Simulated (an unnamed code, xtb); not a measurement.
Species: YCl₂, net charge 1, singlet state. SMILES: [Y+]([Cl])[Cl]

Atoms: Y1, Cl2, Cl3. Bonds: Y1-Cl2, Y1-Cl3.

Optimised bond lengths (Å) and angles (degrees) at several levels: GFN2-xTB with xtb; HF/def2-TZVP with the unnamed code; PBE/def2-TZVP with the unnamed code; r2SCAN/def2-TZVP with the unnamed code; PBE0/def2-TZVP with the unnamed code.

```csv
coordinate,GFN2-xTB,HF/def2-TZVP,PBE/def2-TZVP,r2SCAN/def2-TZVP,PBE0/def2-TZVP
Y1-Cl2,2.463,(withheld),2.348,2.346,2.339
Cl2-Y1-Cl3,90.7,(withheld),109.9,110.8,112.2
```

Q: Fill in the missing entries.

A: 
- Y1-Cl2, HF/def2-TZVP: 2.384
- Cl2-Y1-Cl3, HF/def2-TZVP: 123.0
